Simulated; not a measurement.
All-electron atom: neutral roentgenium in [Rn] 5f14 6d10 7s1 (a chosen configuration; the ground configuration is not known). Method: scalar-relativistic Kohn-Sham, r2SCAN, spin-polarised, spherical densities, finite nucleus; open shells are filled with parallel spins first (spin-orbit coupling, left out, can overturn this in heavy ions); meta-GGA in the generalised Kohn-Sham scheme; Fermi nuclear charge, rms radius 6.05 fm (estimated from 0.836 A^(1/3) + 0.57 fm); computed with a radial shooting solver on a logarithmic mesh with Libxc functionals.

Unscreened Slater integrals over Kohn-Sham orbitals (hartree). They are taken over the spin-up orbitals.

integral,value
"F0(6d,6d)",0.48895
"F2(6d,6d)",0.25306
"F4(6d,6d)",0.16706
"F0(6d,7s)",0.39983
"G2(6d,7s)",0.14424
"F0(6d,6p)",0.57679
"F2(6d,6p)",0.27264
"G1(6d,6p)",0.30108
"G3(6d,6p)",0.18845
"F0(6d,5f)",0.62548
"F2(6d,5f)",0.17570
"F4(6d,5f)",0.085582
"G1(6d,5f)",0.058087
"G3(6d,5f)",0.052073
"G5(6d,5f)",0.041981
"F0(7s,7s)",0.35514
"F0(7s,6p)",0.43659
"G1(7s,6p)",0.047374
"F0(7s,5f)",0.45723
"G3(7s,5f)",0.017848
"F0(6p,6p)",0.74701
"F2(6p,6p)",0.40829
"F0(6p,5f)",0.87842
"F2(6p,5f)",0.35348
"G2(6p,5f)",0.16967
"G4(6p,5f)",0.13525
"F0(5f,5f)",1.2367
"F2(5f,5f)",0.63042
"F4(5f,5f)",0.42053
"F6(5f,5f)",0.31265

Time and hardware: the calculation behind this took 0.42 s of wall time on one thread (processor not recorded).
